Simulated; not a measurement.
trans-MnH(PMe3)(CO)4 (C₇H₁₀MnO₄P). Charge 0, multiplicity 1. Geometry PBE-D4/def2-SVP.

```csv
atom,x (Å),y (Å),z (Å)
Mn1,1.185,-0.214,1.063
H2,2.341,-0.358,2.107
P3,-0.489,0.057,-0.441
C4,-1.986,0.909,0.219
C5,-0.051,1.096,-1.901
C6,-1.212,-1.444,-1.233
H7,-2.760,1.044,-0.564
H8,-1.693,1.899,0.620
H9,-2.404,0.310,1.052
H10,0.288,2.090,-1.550
H11,0.788,0.618,-2.445
H12,-0.912,1.223,-2.588
H13,-0.419,-1.996,-1.773
H14,-1.623,-2.113,-0.453
H15,-2.017,-1.169,-1.943
C16,1.106,-2.016,0.815
O17,1.036,-3.164,0.639
C18,1.177,1.596,1.230
O19,1.143,2.757,1.310
C20,2.680,-0.135,0.044
O21,3.690,-0.097,-0.533
C22,0.306,-0.387,2.637
O23,-0.176,-0.506,3.689
```

The restricted singlet is unstable towards broken spin symmetry in Hartree–Fock (as tested in another run); at PBE-D4/def2-SVP, PBE-D4/def2-TZVP, r2SCAN-D4/def2-TZVP, PBE0-D4/def2-TZVP and others this wasn't settled.

Q: Estimate the orbital energies around the gap (eV) with PBE-D4/def2-SVP, PBE-D4/def2-TZVP, r2SCAN-D4/def2-TZVP, PBE0-D4/def2-TZVP, r2SCAN0-D4/def2-TZVP.

A: 
```json
{"orbital": "HOMO−9", "PBE-D4/def2-SVP": "-9.90", "PBE-D4/def2-TZVP": "-10.00", "r2SCAN-D4/def2-TZVP": "-10.41", "PBE0-D4/def2-TZVP": "-11.55", "r2SCAN0-D4/def2-TZVP": "-11.84"}
{"orbital": "HOMO−8", "PBE-D4/def2-SVP": "-9.49", "PBE-D4/def2-TZVP": "-9.69", "r2SCAN-D4/def2-TZVP": "-10.15", "PBE0-D4/def2-TZVP": "-11.40", "r2SCAN0-D4/def2-TZVP": "-11.70"}
{"orbital": "HOMO−7", "PBE-D4/def2-SVP": "-9.41", "PBE-D4/def2-TZVP": "-9.59", "r2SCAN-D4/def2-TZVP": "-10.05", "PBE0-D4/def2-TZVP": "-11.29", "r2SCAN0-D4/def2-TZVP": "-11.60"}
{"orbital": "HOMO−6", "PBE-D4/def2-SVP": "-8.78", "PBE-D4/def2-TZVP": "-8.83", "r2SCAN-D4/def2-TZVP": "-9.16", "PBE0-D4/def2-TZVP": "-10.18", "r2SCAN0-D4/def2-TZVP": "-10.39"}
{"orbital": "HOMO−5", "PBE-D4/def2-SVP": "-8.75", "PBE-D4/def2-TZVP": "-8.81", "r2SCAN-D4/def2-TZVP": "-9.14", "PBE0-D4/def2-TZVP": "-10.16", "r2SCAN0-D4/def2-TZVP": "-10.37"}
{"orbital": "HOMO−4", "PBE-D4/def2-SVP": "-7.94", "PBE-D4/def2-TZVP": "-8.09", "r2SCAN-D4/def2-TZVP": "-8.33", "PBE0-D4/def2-TZVP": "-9.21", "r2SCAN0-D4/def2-TZVP": "-9.35"}
{"orbital": "HOMO−3", "PBE-D4/def2-SVP": "-6.76", "PBE-D4/def2-TZVP": "-6.92", "r2SCAN-D4/def2-TZVP": "-7.19", "PBE0-D4/def2-TZVP": "-8.00", "r2SCAN0-D4/def2-TZVP": "-8.18"}
{"orbital": "HOMO−2", "PBE-D4/def2-SVP": "-6.18", "PBE-D4/def2-TZVP": "-6.39", "r2SCAN-D4/def2-TZVP": "-6.59", "PBE0-D4/def2-TZVP": "-7.53", "r2SCAN0-D4/def2-TZVP": "-7.71"}
{"orbital": "HOMO−1", "PBE-D4/def2-SVP": "-5.61", "PBE-D4/def2-TZVP": "-5.84", "r2SCAN-D4/def2-TZVP": "-6.05", "PBE0-D4/def2-TZVP": "-7.10", "r2SCAN0-D4/def2-TZVP": "-7.30"}
{"orbital": "HOMO", "PBE-D4/def2-SVP": "-5.34", "PBE-D4/def2-TZVP": "-5.56", "r2SCAN-D4/def2-TZVP": "-5.75", "PBE0-D4/def2-TZVP": "-6.79", "r2SCAN0-D4/def2-TZVP": "-6.98"}
{"orbital": "LUMO", "PBE-D4/def2-SVP": "-1.47", "PBE-D4/def2-TZVP": "-1.67", "r2SCAN-D4/def2-TZVP": "-1.48", "PBE0-D4/def2-TZVP": "-0.66", "r2SCAN0-D4/def2-TZVP": "-0.55"}
{"orbital": "LUMO+1", "PBE-D4/def2-SVP": "-1.43", "PBE-D4/def2-TZVP": "-1.64", "r2SCAN-D4/def2-TZVP": "-1.46", "PBE0-D4/def2-TZVP": "-0.62", "r2SCAN0-D4/def2-TZVP": "-0.52"}
{"orbital": "LUMO+2", "PBE-D4/def2-SVP": "-1.23", "PBE-D4/def2-TZVP": "-1.45", "r2SCAN-D4/def2-TZVP": "-1.25", "PBE0-D4/def2-TZVP": "-0.40", "r2SCAN0-D4/def2-TZVP": "-0.29"}
{"orbital": "LUMO+3", "PBE-D4/def2-SVP": "-1.13", "PBE-D4/def2-TZVP": "-1.33", "r2SCAN-D4/def2-TZVP": "-1.12", "PBE0-D4/def2-TZVP": "-0.26", "r2SCAN0-D4/def2-TZVP": "-0.11"}
{"orbital": "LUMO+4", "PBE-D4/def2-SVP": "-0.97", "PBE-D4/def2-TZVP": "-1.13", "r2SCAN-D4/def2-TZVP": "-1.01", "PBE0-D4/def2-TZVP": "-0.04", "r2SCAN0-D4/def2-TZVP": "0.01"}
{"orbital": "LUMO+5", "PBE-D4/def2-SVP": "-0.67", "PBE-D4/def2-TZVP": "-0.86", "r2SCAN-D4/def2-TZVP": "-0.70", "PBE0-D4/def2-TZVP": "0.17", "r2SCAN0-D4/def2-TZVP": "0.25"}
```

Wall time of the runs with 23 atoms in the input: PBE-D4/def2-SVP single point, 4.7 s; PBE-D4/def2-TZVP single point, 10 s; r2SCAN-D4/def2-TZVP single point, 13 s; PBE0-D4/def2-TZVP single point, 20 s; r2SCAN0-D4/def2-TZVP single point, 24 s. They ran on 6 threads of Intel Xeon at 2.7 GHz. Launch command: `dft run in.yaml --threads 6 --pin off --events-out ev --progress --plain --max-ram 7833MiB`. The times give a sense of scale, and aren't a controlled comparison. The hosts were shared with other jobs. The program was a development build.
